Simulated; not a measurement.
Nb21+, 20 electrons, occupied as [Ar] 3d2 (the NIST ground configuration). Method: scalar-relativistic Kohn-Sham, OLYP, spin-polarised, spherical densities, finite nucleus; open shells are filled with parallel spins first (spin-orbit coupling, left out, can overturn this in heavy ions); Fermi nuclear charge, rms radius 4.324 fm; computed with a radial shooting solver on a logarithmic mesh with Libxc functionals.

Normalised radial functions P(r) = r R(r), r in bohr:

r	3p down
0.00414	0.0170
0.00463	0.0208
0.005179	0.0254
0.005793	0.0311
0.006479	0.0379
0.00719	0.0456
0.008042	0.0555
0.008995	0.0675
0.01006	0.0819
0.01125	0.0992
0.01259	0.1198
0.01408	0.1442
0.01562	0.1709
0.01747	0.2044
0.01954	0.2434
0.02186	0.2885
0.02445	0.3400
0.02735	0.3981
0.03035	0.4580
0.03394	0.5285
0.03796	0.6041
0.04246	0.6832
0.0475	0.7634
0.05312	0.8409
0.05895	0.9066
0.06593	0.9649
0.07375	1.0036
0.08249	1.0147
0.09226	0.9899
0.1032	0.9211
0.1145	0.8119
0.1281	0.6411
0.1433	0.4144
0.1602	0.1358
0.1792	-0.1842
0.2005	-0.5290
0.2242	-0.8760
0.2488	-1.1770
0.2783	-1.4515
0.3113	-1.6484
0.3482	-1.7480
0.3894	-1.7411
0.4356	-1.6318
0.4833	-1.4535
0.5406	-1.2057
0.6046	-0.9341
0.6763	-0.6736
0.7564	-0.4500
0.8461	-0.2765
0.9388	-0.1619
1.05	-0.0824
1.175	-0.0374
1.314	-0.0148

3p down: eigenvalue -1035.5 eV, 1 radial node at r = 0.168 bohr, <r> = 0.399 bohr, 90 % of the charge inside 0.593 bohr.

Cost: the run behind this took 0.13 s of wall time on one thread (processor not recorded).
